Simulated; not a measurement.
Consider the ligand exchange at the Si–C bond: `F[SiH2]C(F)[SiH3]` + `N=C=O` → `O=C=N[SiH2]F` + `FC[SiH3]`.

Gas-phase electronic energies from the program, PBE0-D4/def2-TZVP geometries. CBS: MP2 limit from def2 TZ/QZ plus the TZ coupled-cluster correction, frozen cores. This one scheme is used for every species. DFT in def2-TZVPP. B3LYP here is the variant with VWN-RPA as its local correlation; programs differ in this. One conformer a species, not always the lowest.

```csv
level,ΔE (kJ/mol)
r2SCAN-D4,-109.3
ωB97M-V,-109.5
B3LYP,-117.7
MP2/def2-TZVPP,-118.1
```

Task: What does CCSD(T)/CBS give? (An estimate is asked.)

Result: the program gave: -112.2 kJ/mol. The listed levels differ from it by 2.9, 2.7, -5.5, -5.9 kJ/mol.

Largest T1 diagnostic among the species: 0.018.

The D4 term adds +5.6 kJ/mol with B3LYP and +3.1 kJ/mol with PBE0; it sums over pairs of atoms, weighted by their polarisabilities, and B3LYP, whose exchange is more repulsive, gets the larger term. In def2-TZVPP, CCSD(T) changes the Hartree–Fock value by +26.4 kJ/mol (the triples alone add +4.1 kJ/mol) and MP2 changes it by +21.2 kJ/mol. From PBE to PBE0 (25 % exact exchange), in def2-TZVPP and without D4, ΔE moves by −8.3 kJ/mol.

CCSD(T)/CBS has its own doubt, a few kJ/mol and more with outer-core shells, so smaller differences from it don't rank the levels.

Wall-clock times of runs on species here (4 to 11 atoms): PBE0-D4/def2-TZVPP single point (4 runs), 1.1 to 3.3 s each on 2 to 4 threads; PBE0-D4/def2-TZVP vibrational analysis (3 runs), 16 to 87 s each on 2 threads. They ran on Arm Neoverse V1 or Arm Neoverse V2 (where recorded). Some hosts were shared, so the times are rough. The program was a development build.
